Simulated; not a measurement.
Cm2+, 94 electrons, occupied as [Rn] 5f8 (the NIST ground configuration).

Calculated with a radial shooting solver on a logarithmic mesh with Libxc functionals: Dirac Kohn-Sham, Slater X-alpha with alpha = 0.557, spin-unpolarised, spherical densities, point nucleus; open shells fill j = l - 1/2 first.

Energy parts (Ry):
| part | energy |
|---|---|
| total | -62518.5942 |
| kinetic | 78724.4882 |
| electron-nucleus | -163478.0864 |
| Hartree | 23055.8879 |
| exchange | -820.8839 |

Orbitals (lengths in bohr, moments of r in powers of bohr):
orbital  occ.  eigenvalue (Ry)      <r>  small-component weight
1s1/2       2        -9434.542  0.01279                1.41e-01
2s1/2       2        -1789.488  0.05290                3.35e-02
2p1/2       2        -1726.954  0.04260                3.36e-02
2p3/2       4        -1379.790  0.05340                2.79e-02
3s1/2       2        -457.6333   0.1381                1.15e-02
3p1/2       2        -429.3909   0.1295                1.15e-02
3p3/2       4        -348.5926   0.1489                9.81e-03
3d3/2       4        -304.8380   0.1280                9.71e-03
3d5/2       6        -288.8806   0.1337                9.30e-03
4s1/2       2        -119.5955   0.2992                4.26e-03
4p1/2       2        -106.7809   0.2969                4.15e-03
4p3/2       4        -85.28213   0.3349                3.49e-03
4d3/2       4        -65.18467   0.3299                3.28e-03
4d5/2       6        -61.30331   0.3410                3.13e-03
4f5/2       6        -34.83728   0.3266                2.79e-03
4f7/2       8        -33.79346   0.3319                2.72e-03
5s1/2       2        -27.54726   0.6151                1.43e-03
5p1/2       2        -22.42190   0.6370                1.33e-03
5p3/2       4        -17.04887   0.7182                1.09e-03
5d3/2       4         -9.61570   0.7957                8.84e-04
5d5/2       6         -8.82158   0.8243                8.31e-04
6s1/2       2         -4.62428    1.367                3.40e-04
6p1/2       2         -3.14692    1.535                2.67e-04
6p3/2       4         -2.32574    1.806                1.91e-04
5f5/2       6         -1.01894    1.306                3.81e-04
5f7/2       2         -0.92814    1.363                3.57e-04

The highest occupied level is 5f7/2 at -12.628 eV. For comparison, the ionisation energy in NIST's Atomic Spectra Database is 20.1 eV (semi-empirical). In exact Kohn-Sham theory the highest level is minus the ionisation energy, but local and semilocal functionals leave it too shallow, through self-interaction and a potential that decays too fast; potentials with the right tail come closer. Summed over all electrons, <r^2> = 57.91 bohr^2, which gives a Langevin (diamagnetic) susceptibility term of -45.9 x 10^-6 cm^3/mol. The density falls to 0.001 e/bohr^3 at r = 3.79 bohr.

Beside tabulated values, note that spin-unpolarised runs miss the spin-polarisation part of the exchange energy of open shells.

Timing: the calculation behind this took 0.25 s of wall time on one thread (processor not recorded).
